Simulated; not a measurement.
A set of 12 reactions (atomization), with CCSD(T)/CBS values in kJ/mol:

```
                                                        reaction      ΔE
`[C@H]12[C@@H]3[C@@H]4[C@@H]5[C@H]1[Cu]2345` → 5 C• + Cu• + 5 H•  4796.5
                                   `[Mg][Br]`• → Br• + Mg (atom)   276.4
                 `[OH][AlH][C]#CS` → Al• + 2 C• + 3 H• + O• + S•  3072.3
       `O[Si@H](Cl)[Si@@H](O)F` → Cl• + F• + 4 H• + 2 O• + 2 Si•  3741.3
          `BCS[SiH](F)Cl` → B• + C• + Cl• + F• + 5 H• + S• + Si•  3982.2
                  `CC(N)([SiH3])S` → 2 C• + 9 H• + N• + S• + Si•  4802.8
                    `[SiH3]NB[SeH]` → B• + 6 H• + N• + Se• + Si•  3298.1
                                `[SeH][SnH3]` → 4 H• + Se• + Sn•  1403.1
                             `BCN(B)C` → 2 B• + 2 C• + 9 H• + N•  5201.5
          `C[S][SnH]([F])[Cl]` → C• + Cl• + F• + 4 H• + S• + Sn•  2921.2
                      `C[O][Ga][F]`• → C• + F• + Ga• + 3 H• + O•  2418.0
                    `OB(F)O[SiH3]` → B• + F• + 4 H• + 2 O• + Si•  3676.0
```

Program: an electronic-structure code. Geometries: PBE0-D4/def2-TZVP. ΔE: electronic, gas phase. CBS: MP2 limit from def2 TZ/QZ plus the TZ coupled-cluster correction, frozen cores. This one scheme is used for every species, atoms too. DFT in def2-TZVPP. B3LYP here is the variant with VWN-RPA as its local correlation; programs differ in this. No spin–orbit coupling; open shells (•) take unrestricted orbitals. Spin–orbit coupling would lower the free atoms: a little for Al, B, C, Cl, F, O, S, Si; clearly for Br, Ga, Se; strongly for Sn. Elements past krypton have def2 core potentials. For Br, Ga, Mg, Se, Sn outer-core shells are correlated without core-valence functions, so the limit isn't a true one: a few kJ/mol of doubt a bond, and 10 to 20 or more in all where bonds break to atoms. Scalar relativity is left out up to krypton. One conformer a species, not always the lowest. Close contacts that the SMILES don't draw, and that count in the energies: S···B 2.11 Å in `BCS[SiH](F)Cl`.

(1) Give the mean, mean absolute and largest difference (level minus CCSD(T)/CBS, kJ/mol) for: B3LYP-D4, ωB97X-V, ωB97M-V, PBE, r2SCAN, PBE0, B3LYP, HF/def2-TZVPP, MP2/def2-TZVPP, SCS-MP2/def2-TZVPP, CCSD(T)/def2-TZVPP, MP2/def2-QZVPP, HF/CBS(def2), CCSD/CBS(def2). (Estimate.)

The largest T1 diagnostic in the set is 0.022, for Cu• (customary mark 0.045).

CCSD(T)/CBS is a level of theory with its own doubt, and the functionals carry their triple-zeta basis error, so these figures describe this set and don't rank the functionals.

Answers

(1) The calculation gave: 
| level | mean | mean absolute | largest |
| --- | --- | --- | --- |
| B3LYP-D4 | -15.9 | 27.7 | -57.6 |
| ωB97X-V | 7.1 | 11.2 | 38.2 |
| ωB97M-V | 3.9 | 19.7 | 49.4 |
| PBE | 29.1 | 41.3 | 132.9 |
| r2SCAN | 5.7 | 19.9 | 32.4 |
| PBE0 | -25.2 | 39.7 | -96.4 |
| B3LYP | -50.2 | 53.0 | -101.6 |
| HF/def2-TZVPP | -899.0 | 899.0 | -1360.6 |
| MP2/def2-TZVPP | -24.6 | 43.3 | -101.5 |
| SCS-MP2/def2-TZVPP | -49.9 | 49.9 | -88.8 |
| CCSD(T)/def2-TZVPP | -91.8 | 91.8 | -131.8 |
| MP2/def2-QZVPP | 30.1 | 47.2 | 114.2 |
| HF/CBS(def2) | -892.3 | 892.3 | -1353.0 |
| CCSD/CBS(def2) | -53.3 | 53.3 | -102.0 |

Wall-clock times of runs on species here (2 to 14 atoms): PBE0-D4/def2-TZVPP single point (12 runs), 1.4 to 10 s each on 2 to 4 threads; wB97X-V/def2-TZVPP single point (12 runs), 3.5 to 42 s each on 2 to 4 threads; wB97M-V/def2-TZVPP single point (12 runs), 4.6 to 29 s each on 2 to 4 threads; MP2/def2-QZVPP single point (10 runs), 7 to 42 s each on 2 to 4 threads, plus one NVIDIA H100 GPU for one of the runs; PBE0-D4/def2-TZVP relaxation (12 runs), 8 s to 2.6 min each on 2 to 4 threads; PBE0-D4/def2-TZVP vibrational analysis (9 runs), 16 s to 4.8 min each on 2 to 4 threads. They ran on Arm Neoverse V1 or Arm Neoverse V2 (where recorded). Some hosts and some GPUs were shared, and the program was a development build.
